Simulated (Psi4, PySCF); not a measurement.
C₆H₁₃O (SMILES C[C](O)CC(C)C), doublet, geometry from GFN2-xTB, atoms displaced at random by about 0.08 Å a coordinate. Base run: PBE/STO-3G, gradient (PySCF).

Here is a job for PySCF.
```python
from pyscf import gto, scf, dft

mol = gto.Mole()
mol.atom = '''
    C     2.175706    0.893500   -0.296650
    C     1.328472   -0.009962    0.256527
    O     1.616942   -1.147017    1.165827
    C     0.018162   -0.603808   -0.644231
    C    -1.207905    0.382814   -0.420262
    C    -2.206108   -0.059735   -1.321829
    C    -1.525822    0.464552    0.982645
    H     1.679489    1.495005   -0.899572
    H     2.995444    0.407973   -0.904483
    H     2.760144    1.441808    0.523273
    H     2.457503   -0.790925    1.548617
    H    -0.241993   -1.529811   -0.103941
    H     0.335081   -0.640525   -1.679864
    H    -0.910888    1.453147   -0.653132
    H    -3.192175    0.628925   -1.152390
    H    -2.598880   -1.037972   -0.962070
    H    -2.062809    0.073561   -2.307829
    H    -0.754877    0.831460    1.720427
    H    -2.386451    1.292221    1.073199
    H    -1.840922   -0.450633    1.282764
'''
mol.basis = 'sto-3g'
mol.charge = 0
mol.spin = 1
mol.verbose = 4
mol.build()

mf = dft.UKS(mol)
mf.xc = 'pbe'
mf.kernel()
g = mf.nuc_grad_method()
grad = g.kernel()
```

Programs used: Psi4, PySCF; a row that names a program was run with it.

The coordinate followed is x of atom 1.

The base run was repeated with changes; each row names its change, and settings that it needs were set with it.

| change | dE/dx (Eh/bohr) | net force (Eh/bohr) |
|---|---|---|
| base | -0.180025 | 0.000085 |
| finite difference step (bohr) = 0.01; conv_tol = 1e-11 | -0.179964 | - |
| grids.level = 1; grid_response = off | -0.180092 | 0.000917 |
| finite difference step (bohr) = 1e-4; conv_tol = 1e-11 | -0.179972 | - |
| conv_tol = 1e-6 | -0.180027 | 0.000085 |
| grids.level = 5; grid_response = off | -0.180010 | 0.000002 |
| code = psi4 | -0.179983 | 0.000031 |
| finite difference step (bohr) = 1e-3; conv_tol = 1e-11 | -0.179972 | - |
| finite difference step (bohr) = 0.05; conv_tol = 1e-11 | -0.179781 | - |
| grids.level = 1; grid_response = on | -0.179918 | 0.000000 |
| finite difference step (bohr) = 0.2; conv_tol = 1e-11 | -0.176897 | - |
| grid_response = on | -0.179972 | 0.000000 |

The net force is zero for an exact gradient.

Open shells are given as the SCF converged; they aren't shown to be the lowest states, and a large step between rows can be another state.
